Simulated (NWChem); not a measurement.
System meant: C2H3ClO2Si; SMILES Cl[SiH]1OC=CO1

Here is an NWChem input.

```
start job
memory heap 200 mb stack 900 mb global 1100 mb
geometry units angstroms noautoz
  Cl    -0.435021     1.989926     0.000000
  Si     0.661504     0.244160     0.000000
  O      0.224269    -0.780449     1.254266
  C     -0.419985    -1.870136     0.668059
  C     -0.419985    -1.870136    -0.668059
  O      0.224269    -0.780449    -1.254266
  H      2.082211     0.617171     0.000000
  H     -0.850196    -2.591202     1.347866
  H     -0.850196    -2.591202    -1.347866
end
basis spherical
  * library def2-svp
end
dft
  odft
  mult 2
  xc b3lyp
  iterations 150
  mulliken
end
task dft energy
```

End of the output:

```
 Summary of "ao basis" -> "ao basis" (spherical)
 ------------------------------------------------------------------------------
       Tag                 Description            Shells   Functions and Types
 ---------------- ------------------------------  ------  ---------------------
 Cl                         def2-svp                 8       18   4s3p1d
 Si                         def2-svp                 8       18   4s3p1d
 O                          def2-svp                 6       14   3s2p1d
 C                          def2-svp                 6       14   3s2p1d
 H                          def2-svp                 3        5   2s1p

 Summary of "ao basis" -> "ao basis" (spherical)
 ------------------------------------------------------------------------------
       Tag                 Description            Shells   Functions and Types
 ---------------- ------------------------------  ------  ---------------------
 Cl                         def2-svp                 8       18   4s3p1d
 Si                         def2-svp                 8       18   4s3p1d
 O                          def2-svp                 6       14   3s2p1d
 C                          def2-svp                 6       14   3s2p1d
 H                          def2-svp                 3        5   2s1p

      Symmetry analysis of basis
      --------------------------

        a'         63
        a"         44

  number of electrons :                   62
  multiplicity        :                    2
 ------------------------------------------------------------------------
  no. of electrons and multiplicity not compatible                  62
 ------------------------------------------------------------------------
 ------------------------------------------------------------------------
  current input line :
    24: task dft energy
 ------------------------------------------------------------------------
 ------------------------------------------------------------------------
 There is an error in the input file
 ------------------------------------------------------------------------
 For more information see the NWChem manual at https://nwchemgit.github.io

0: no. of electrons and multiplicity not compatible:Received an Error in Communication
```

What is wrong, and how is it mended?

The input was rejected before any calculation. Cause: the multiplicity doesn't fit the number of electrons (an even count wants an odd multiplicity, and the reverse). This input runs:
```
start job
memory heap 200 mb stack 900 mb global 1100 mb
geometry units angstroms noautoz
  Cl    -0.435021     1.989926     0.000000
  Si     0.661504     0.244160     0.000000
  O      0.224269    -0.780449     1.254266
  C     -0.419985    -1.870136     0.668059
  C     -0.419985    -1.870136    -0.668059
  O      0.224269    -0.780449    -1.254266
  H      2.082211     0.617171     0.000000
  H     -0.850196    -2.591202     1.347866
  H     -0.850196    -2.591202    -1.347866
end
basis spherical
  * library def2-svp
end
dft
  xc b3lyp
  iterations 150
  mulliken
end
task dft energy
```
It converges to -977.86960 Ha (B3LYP/def2-SVP).
